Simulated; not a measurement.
Results of a calculation; reference values are marked as such.
Zn2+, 28 electrons, occupied as [Ne] 3s2 3p5 3d10 4p1 (not the ground configuration). Code: a radial shooting solver on a logarithmic mesh with Libxc functionals. Model: scalar-relativistic Kohn-Sham, OLYP, spin-unpolarised, spherical densities, point nucleus.

Radial electron density D(r) = 4 pi r^2 rho(r):

| r (bohr) | D(r) (e/bohr) |
|---|---|
| 0.007439 | 8.939 |
| 0.008523 | 10.92 |
| 0.009764 | 13.22 |
| 0.01119 | 15.84 |
| 0.01282 | 18.74 |
| 0.01468 | 21.86 |
| 0.01682 | 25.10 |
| 0.01927 | 28.31 |
| 0.02208 | 31.29 |
| 0.0253 | 33.81 |
| 0.02898 | 35.63 |
| 0.03321 | 36.54 |
| 0.03804 | 36.43 |
| 0.04324 | 35.44 |
| 0.04954 | 33.66 |
| 0.05675 | 31.58 |
| 0.06502 | 29.81 |
| 0.0745 | 28.99 |
| 0.08535 | 29.64 |
| 0.09778 | 31.86 |
| 0.112 | 35.23 |
| 0.1283 | 38.83 |
| 0.147 | 41.38 |
| 0.1685 | 41.72 |
| 0.193 | 39.29 |
| 0.2211 | 34.44 |
| 0.2533 | 28.50 |
| 0.2903 | 23.26 |
| 0.3325 | 20.22 |
| 0.3779 | 19.83 |
| 0.433 | 21.36 |
| 0.4961 | 23.34 |
| 0.5684 | 24.20 |
| 0.6512 | 23.02 |
| 0.746 | 19.91 |
| 0.8547 | 15.67 |
| 0.9792 | 11.28 |
| 1.122 | 7.514 |
| 1.285 | 4.713 |
| 1.473 | 2.865 |
| 1.687 | 1.757 |
| 1.933 | 1.132 |
| 2.214 | 0.7767 |
| 2.537 | 0.5520 |
| 2.907 | 0.3839 |
| 3.304 | 0.2552 |
| 3.785 | 0.1490 |
| 4.336 | 0.07584 |
| 4.968 | 0.03225 |
| 5.692 | 0.01090 |
| 6.521 | 0.002806 |
| 7.471 | 0.0005326 |

D(r) has 3 maxima, at r = 0.0351, 0.161, 0.564 bohr, and minima at 0.0757, 0.363 bohr, inside which lie 2.11, 11.01 electrons.

Time and hardware: the run behind this took 0.08 s of wall time on one thread (processor not recorded).
